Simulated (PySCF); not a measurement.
Isomers of C3H10F2N2Si. Method: TDDFT CAM-B3LYP/def2-SVPD, vertical, gas phase, core orbitals frozen in the response in PySCF 2.14.0, density-fitted response routines. Geometries: GFN2-xTB; one conformer of each isolated species. Triplets are in the Tamm–Dancoff approximation.

Question: Rank by computed lowest singlet excitation energy, lowest first.
A. `N[SiH2]NCCC(F)F`
B. `N[SiH](N)[C@H](F)CCF`
C. `NC[C@@H](C(F)F)[SiH2]N`
D. `CN(C)[Si@@H](N)C(F)F`

Answer: D (6.06 eV), A (6.26 eV), C (6.40 eV), B (6.53 eV).

| SMILES | S1 (eV) | gap (eV) | f (S1) | HOMO (eV) | LUMO (eV) | S1 mainly |
| --- | --- | --- | --- | --- | --- | --- |
| CN(C)[Si@@H](N)C(F)F | 6.06 | 9.02 | 0.019 | -8.04 | 0.98 | H→L (82%) |
| N[SiH2]NCCC(F)F | 6.26 | 9.38 | 0.007 | -8.29 | 1.08 | H→L+1 (38%) |
| NC[C@H]([SiH2]N)C(F)F | 6.40 | 9.52 | 0.024 | -8.51 | 1.01 | H→L+1 (34%) |
| N[SiH](N)[C@H](F)CCF | 6.53 | 9.64 | 0.029 | -8.58 | 1.06 | H→L (82%) |

H and L stand for HOMO and LUMO.

- `CN(C)[Si@@H](N)C(F)F`: Löwdin shares by element: HOMO nitrogen 56% or more, carbon 18% or more, silicon 6% (atoms not listed hold the other 20%); LUMO silicon 23%, hydrogen 13% or more, carbon 12% or more, nitrogen 9% or more (atoms not listed hold the other 44%).
- `N[SiH2]NCCC(F)F`: Löwdin shares by element: HOMO nitrogen 55% or more, carbon 16% or more, silicon 10% (atoms not listed hold the other 19%); LUMO silicon 31%, hydrogen 24% or more, nitrogen 13% or more (atoms not listed hold the other 32%).
- `NC[C@H]([SiH2]N)C(F)F`: Löwdin shares by element: HOMO nitrogen 63%, carbon 18% or more (atoms not listed hold the other 20%); LUMO silicon 35%, hydrogen 23% or more, nitrogen 10% or more (atoms not listed hold the other 32%).
- `N[SiH](N)[C@H](F)CCF`: Löwdin shares by element: HOMO nitrogen 54%, carbon 12% or more, silicon 10% (atoms not listed hold the other 24%); LUMO silicon 24%, hydrogen 14% or more, fluorine 8% or more (atoms not listed hold the other 54%).

Timing: 4 timed runs behind this (TDDFT CAM-B3LYP/def2-SVPD; inputs of 18 atoms) took 1.9 to 2.4 min of wall time each, on one thread of Arm Neoverse N1. The hosts were shared, so the times are rough.
